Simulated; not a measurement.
H₄Cl₄Ga₂N₂, singlet, at a GFN2-xTB geometry (such geometries of metal compounds can be far from the true shape); SVWN5/STO-3G run with an electronic-structure code.

Input for the program:
Input:
```yaml
crystal:
  periodic: [false, false, false]
  atoms:
    - {symbol: Ga, position_ang: [1.43920067, -0.03095582, -0.00387373]}
    - {symbol: Ga, position_ang: [-1.43919469, 0.03098171, 0.00553196]}
    - {symbol: N, position_ang: [0.03113864, 1.44933802, -0.01478942]}
    - {symbol: H, position_ang: [0.04139656, 2.05141753, -0.84034859]}
    - {symbol: H, position_ang: [0.04708834, 2.06695667, 0.79916287]}
    - {symbol: Cl, position_ang: [2.38756863, -0.02236163, 1.84162503]}
    - {symbol: Cl, position_ang: [2.35814627, -0.07985367, -1.86329403]}
    - {symbol: N, position_ang: [-0.03108137, -1.44908992, 0.03068180]}
    - {symbol: H, position_ang: [-0.04721975, -2.07664370, -0.77558659]}
    - {symbol: H, position_ang: [-0.04109637, -2.04099934, 0.86360946]}
    - {symbol: Cl, position_ang: [-2.37423959, 0.08010331, 1.85718512]}
    - {symbol: Cl, position_ang: [-2.37151971, 0.02191963, -1.84783897]}
basis:
  gaussian:
    orbitals: STO-3G
    point_charges:
      - {charge: -1.0, position_ang: [-1.3170, 4.1707, 4.1303]}
hamiltonian:
  xc: {name: SVWN5}
```

It wrote (shortened):

```
Functional definition: SVWN5
967 factors; integrals over basis functions are off by at most 1.1e-4 eV
mean field evaluation 1: about -153534.4286 eV, gradient 3.5e2 eV
mean field evaluation 2: about -155228.0510 eV, gradient 1.4e2 eV
mean field evaluation 4: about -155110.0492 eV, gradient 4.7e2 eV
mean field evaluation 8: about -155666.8941 eV, gradient 1.2e2 eV
mean field evaluation 16: about -155721.3022 eV, gradient 6.5e-2 eV
mean field -155721.27801879 eV, -5722.6514155173 hartree, gradient 1.2e-5 eV, S^2 0.000000; 0 other end points of the search recorded, 0 dependent functions left out
reference -155721.27804759 eV, -5722.6514165756 hartree; 74, 74 occupied and 12, 12 virtual orbitals, 967 factors
Total energy: -155721.27804759 eV, -5722.6514165756 hartree
```
